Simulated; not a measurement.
Reactions of H$_{8}$MgN$_{2}$Si$_{2}$ (`[NH2][Mg][N]([SiH3])[SiH3]`).

Isolated molecules relaxed with PBE0-D4/def2-TZVP; ΔE leaves out vibrations. CBS: MP2 limit from def2 TZ/QZ plus the TZ coupled-cluster correction, frozen cores. This one scheme is used for every species. For Mg outer-core shells are correlated without core-valence functions, which leaves a few kJ/mol of doubt a bond. One conformer a species, not always the lowest.

(1) Order these by ΔE at CCSD(T)/CBS, lowest first. (Estimate.)
A. `[NH2][Mg][N]([SiH3])[SiH3]` + `CC` → `C[CH2][Mg][NH2]` + `[SiH3]N[SiH3]`
B. `[NH2][Mg][N]([SiH3])[SiH3]` + H₂ → `[NH2][MgH]` + `[SiH3]N[SiH3]`
C. `[NH2][Mg][N]([SiH3])[SiH3]` + CH₃OH → `C[O][Mg][NH2]` + `[SiH3]N[SiH3]`
D. `[NH2][Mg][N]([SiH3])[SiH3]` + `CNC` → `C[N](C)[Mg][NH2]` + `[SiH3]N[SiH3]`

Largest T1 diagnostic: 0.010, for `[NH2][Mg][N]([SiH3])[SiH3]`.

Answers

(1) C (-16.5 kJ/mol), D (+56.7 kJ/mol), B (+85.0 kJ/mol), A (+134.3 kJ/mol).

Wall times of runs on species here: PBE0-D4/def2-TZVP vibrational analysis (10 runs), 0.15 s to 4.4 min each. They ran on 2 to 4 threads of various Arm Neoverse and Intel Xeon processors (where recorded), plus one NVIDIA H100 GPU for one of the runs. Some shared hosts and GPUs; development build.
